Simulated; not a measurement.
Calculated with an electronic-structure code (gas phase, PBE0-D4/def2-TZVP geometries, no zero-point term in ΔE). CBS: MP2 limit from def2 TZ/QZ plus the TZ coupled-cluster correction, frozen cores. This one scheme is used for every species. DFT in def2-TZVPP. Each species was taken in one conformer, which may not be the lowest.

`NCCCF` + `BC` → `BCCN` + `CCF`  (formal exchange of groups at a C–C bond)

Question: Is it downhill or uphill in electronic energy at CCSD(T)/CBS, and by how much? (An estimate is asked.)

Answer: the program gave: Uphill: ΔE = +4.1 kJ/mol.

Question: What do these levels give: BHLYP, HF/def2-SVP, MP2/def2-SVP, CCSD/def2-SVP, CCSD(T)/def2-SVP, MP2/CBS(def2)? (Best estimate.)

Answer: the program gave: BHLYP 3.6, HF/def2-SVP 4.2, MP2/def2-SVP 4.8, CCSD/def2-SVP 4.7, CCSD(T)/def2-SVP 4.5, MP2/CBS(def2) 4.3 kJ/mol.

Question: What do rigid-rotor, harmonic-oscillator terms from PBE0-D4/def2-TZVP frequencies (298.15 K, 1 bar) make of the CCSD(T)/CBS value? (An estimate is asked.)

Answer: Computed: ΔZPE = +0.8 kJ/mol, ΔH = +4.2 kJ/mol, ΔS = 0 J/(mol·K), ΔG = +4.1 kJ/mol.

Largest T1 diagnostic among the species: 0.010.

Leaving LDA and LC-ωPBE aside and taking each functional with its dispersion term where it has one, the values, not all of them listed here, spread over 2.5 kJ/mol, from PBE-D4 to B97M-V.

Wall-clock times of runs on species here (7 to 13 atoms): LC-wPBE/def2-TZVPP single point (3 runs), 1.5 to 2.9 s each; PBE0-D4/def2-TZVP vibrational analysis (4 runs), 30 s to 2.6 min each. They ran on 2 to 4 threads of Arm Neoverse V2 or Intel Xeon Platinum 8581C (where recorded). Some hosts were shared, so the times are rough. The program was a development build.
